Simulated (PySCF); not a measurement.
Species: C4H9FOS.
SMILES with atom numbers: `[CH3:1][C@@H:2]([F:3])[CH2:4][S@:5]([CH3:6])=[O:7]` (hydrogens: H8, H9, H10 on C1; H11 on C2; H12, H13 on C4; H14, H15, H16 on C6)

Geometry (PBE0-D3(BJ)/def2-SVP, Å), atoms numbered from 1 in this order:
```
atom  x, y, z in Å
C1    -2.350   -0.175    0.385
C2    -0.870   -0.327    0.127
F3    -0.599    0.122   -1.160
C4    -0.005    0.442    1.100
S5     1.715   -0.209    1.160
C6     2.307    0.390   -0.445
O7     1.573   -1.702    1.028
H8    -2.648    0.884    0.369
H9    -2.919   -0.707   -0.391
H10   -2.619   -0.603    1.363
H11   -0.564   -1.388    0.175
H12    0.009    1.521    0.881
H13   -0.371    0.295    2.127
H14    2.366    1.488   -0.435
H15    1.639    0.035   -1.238
H16    3.311   -0.042   -0.559
```

Computed, not measured: TDDFT B3LYP/def2-SVPD, vertical, gas phase, core orbitals frozen in the response (PySCF 2.14.0, density-fitted response routines).

Ground-to-excited transition dipoles (e·a0, same axes as the geometry; the sign carries no meaning), for the states with f of 0.002 or more among the lowest 7:

| state | E (eV) | μx | μy | μz |
| --- | --- | --- | --- | --- |
| S1 | 5.694 | 0.005 | 0.170 | 0.032 |
| S2 | 5.906 | 0.462 | -0.057 | -0.264 |
| S3 | 6.013 | 0.328 | 0.348 | 0.158 |
| S4 | 6.391 | 0.168 | 0.014 | 0.486 |
| S5 | 6.671 | -0.098 | -0.015 | 0.164 |
| S6 | 6.776 | -0.131 | 0.060 | -0.081 |
| S7 | 7.008 | 0.045 | -0.134 | -0.064 |

(1) Work out the oscillator strengths.

(2) Which bond between heavy atoms lies closest to the direction of the S2 transition dipole?

(3) What angle do the transition dipoles of S2 and S3 make?

(4) How is the summed strength of these states shared among x, y and z?

Results:

(1) f = (2/3) ΔE |μ|² with ΔE in hartree (27.2114 eV).

| state | \|μ\|² (au) | \|μ\| (D) | f |
| --- | --- | --- | --- |
| S1 | 0.030 | 0.44 | 0.004 |
| S2 | 0.287 | 1.36 | 0.041 |
| S3 | 0.254 | 1.28 | 0.037 |
| S4 | 0.265 | 1.31 | 0.041 |
| S5 | 0.037 | 0.49 | 0.006 |
| S6 | 0.027 | 0.42 | 0.004 |
| S7 | 0.024 | 0.39 | 0.004 |

(2) C1–C2, at 20° from it; next C4–S5 at 34°.

(3) |cos θ| = |μa·μb| / (|μa| |μb|) = 0.33, so θ ≈ 70° (taken between 0 and 90°, since the signs are arbitrary).

(4) (2/3) Σ ΔE μα² gives 0.056 for x, 0.026 for y and 0.057 for z, 0.139 in all.

All these states lie below the vertical ionisation energy of 8.86 eV (ΔSCF).

The run took 4.9 min of wall time on one thread of an Arm Neoverse N1, no GPU, on a shared host.

One conformer stands for the species.
